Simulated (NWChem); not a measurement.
System: InH2SClF2; SMILES of its parts S.[F][In]([F])[Cl]

NWChem input:

```
start job
memory heap 200 mb stack 900 mb global 1100 mb
geometry units angstroms noautosym nocenter noautoz
  In     0.342070     0.176741    -0.070898
  F      1.493168    -0.517800     1.360331
  F      0.861449    -0.508182    -1.836556
  Cl    -0.844145     2.157397     0.169521
  S     -1.101710    -2.111027     0.204444
  H     -0.440669    -2.440797    -0.933932
  H     -0.058197    -2.451316     1.002419
end
basis spherical
  In library sto-3g
  F library sto-3g
  Cl library sto-3g
  S library sto-3g
  H library sto-3g
end
dft
  xc b3lyp
  iterations 150
end
property
  response 1 0.0773
end
task dft property
```

Output (shortened):

```
             Northwest Computational Chemistry Package (NWChem) 7.3.0
             --------------------------------------------------------

                             Geometry "geometry" -> ""
                             -------------------------

 Output coordinates in angstroms (scale by  1.889725989 to convert to a.u.)

  No.       Tag          Charge          X              Y              Z
 ---- ---------------- ---------- -------------- -------------- --------------
    1 In                  49.0000     0.34207000     0.17674100    -0.07089800
    2 F                    9.0000     1.49316800    -0.51780000     1.36033100
    3 F                    9.0000     0.86144900    -0.50818200    -1.83655600
    4 Cl                  17.0000    -0.84414500     2.15739700     0.16952100
    5 S                   16.0000    -1.10171000    -2.11102700     0.20444400
    6 H                    1.0000    -0.44066900    -2.44079700    -0.93393200
    7 H                    1.0000    -0.05819700    -2.45131600     1.00241900

 Effective nuclear repulsion energy (a.u.)     758.1131097678

                              NWChem Property Module
                              ----------------------

                                 NWChem DFT Module
                                 -----------------

 Summary of "ao basis" -> "ao basis" (spherical)
 ------------------------------------------------------------------------------
       Tag                 Description            Shells   Functions and Types
 ---------------- ------------------------------  ------  ---------------------
 In                          sto-3g                 11       27   5s4p2d
 F                           sto-3g                  3        5   2s1p
 Cl                          sto-3g                  5        9   3s2p
 S                           sto-3g                  5        9   3s2p
 H                           sto-3g                  1        1   1s

            General Information
            -------------------
          SCF calculation type: DFT
          Wavefunction type:  closed shell.
          No. of atoms     :     7
          No. of electrons :   102
           Alpha electrons :    51
            Beta electrons :    51
          Charge           :     0
          Spin multiplicity:     1
          Use of symmetry is: off; symmetry adaption is: off
          Maximum number of iterations: 150
          AO basis - number of functions:    57
                     number of shells:    29
          Convergence on energy requested:  1.00D-06
          Convergence on density requested:  1.00D-05
          Convergence on gradient requested:  5.00D-04

              XC Information
              --------------
                         B3LYP Method XC Potential
                     Hartree-Fock (Exact) Exchange  0.200
                        Slater Exchange Functional  0.800 local
                    Becke 1988 Exchange Functional  0.720 non-local
              Lee-Yang-Parr Correlation Functional  0.810
                  VWN I RPA Correlation Functional  0.190 local

             Grid Information
             ----------------
          Grid used for XC integration:  medium
          Radial quadrature: Mura-Knowles
          Angular quadrature: Lebedev.
          Tag              B.-S. Rad. Rad. Pts. Rad. Cut. Ang. Pts.
          ---              ---------- --------- --------- ---------
          In                  1.55      123           8.0       590
          F                   0.50       49           9.0       434
          Cl                  1.00       88          11.0       590
          S                   1.00       88          10.0       590
          H                   0.35       45          11.0       434
          Grid pruning is: on
          Number of quadrature shells:   487
          Spatial weights used:  Erf1

      Superposition of Atomic Density Guess
      -------------------------------------

 Sum of atomic energies:       -6727.38354686

      Non-variational initial energy
      ------------------------------

 Total energy =   -6726.889881
 1-e energy   =  -10848.581462
 2-e energy   =    3363.578471
 HOMO         =      -0.180296
 LUMO         =       0.140166

   convergence    iter        energy       DeltaE   RMS-Dens  Diis-err
 ---------------- ----- ----------------- --------- --------- ---------
 d= 0,ls=0.0,diis     1  -6731.6252882700 -7.49D+03  8.24D-02  7.45D-01
 d= 0,ls=0.0,diis     2  -6730.1203916853  1.50D+00  5.83D-02  1.17D+01
 d= 0,ls=0.0,diis     3  -6731.8555950870 -1.74D+00  8.25D-03  9.70D-02
 d= 0,ls=0.0,diis     4  -6731.8779469928 -2.24D-02  2.23D-03  4.09D-03
 d= 0,ls=0.0,diis     5  -6731.8790146208 -1.07D-03  3.72D-04  2.07D-04
  Resetting Diis
 d= 0,ls=0.0,diis     6  -6731.8790579318 -4.33D-05  1.03D-04  8.25D-06
 d= 0,ls=0.0,diis     7  -6731.8790597920 -1.86D-06  6.84D-05  1.12D-06
 d= 0,ls=0.0,diis     8  -6731.8790593990  3.93D-07  4.20D-05  2.85D-06
 d= 0,ls=0.0,diis     9  -6731.8790600736 -6.75D-07  4.43D-06  1.98D-08

         Total DFT energy =    -6731.879060073572
      One electron energy =   -10840.598254168621
           Coulomb energy =     3583.288570163588
    Exchange-Corr. energy =     -232.682485836296
 Nuclear repulsion energy =      758.113109767757

 Numeric. integr. density =      101.999999895406

[...]

 DFT Linear Response polarizability / au
 Frequency  =       0.0773000 / au
 Wavelength =     589.4353558 / nm
              X              Y              Z
 -----------------------------------------------
 X      25.8628314     -4.1490768     -0.0441256
 Y      -4.1490793     39.8761539      0.8634819
 Z      -0.0441257      0.8634814     25.6831063
 -----------------------------------------------
 Eigenvalues =      24.6902481     41.0588601     25.6729834
 Isotropic   =      30.4740305
 Anisotropic =      15.9000382
 -----------------------------------------------

 Magnetic Dipole Response Matrix (nonzero elements):
```

Level: B3LYP/STO-3G, non-relativistic. STO-3G and 3-21G are far too small for this property and stand as cheap habits. All runs use the structure optimised with PBE0/def2-SVP (def2 core potentials past Kr).
